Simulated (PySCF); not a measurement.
Computed IR spectrum (relative IR intensity) of a molecule C₃H₇BO₂. The structure is a stationary point at PBE-D3(BJ)/def2-SVP. One conformer was computed; it need not be the lowest. All values below come from PBE-D3(BJ)/def2-SVP in PySCF 2.14.0. No scaling factor is applied to the harmonic values.

ν (cm⁻¹): 155 (vw), 260 (w), 354 (s), 397 (w), 508 (vw), 818 (w), 873 (m), 956 (s), 994 (w), 1061 (m), 1117 (m), 1129 (w), 1149 (m), 1208 (s), 1222 (m), 1276 (m), 1339 (vs), 1377 (w), 1391 (w), 1402 (s), 1443 (s), 2915 (m), 2964 (s), 3041 (m), 3045 (vw), 3079 (w), 3682 (w) (against the strongest line: vs over 80 %, s over 45 %, m over 15 %, w over 4 %, vw less)

**Question.** Identify the compound among the candidates.
A. C=CCB(O)O
B. COB1COC1
C. CB1COCO1
D. CB1OC[C@H]1O

**Answer.** D, CB1OC[C@H]1O
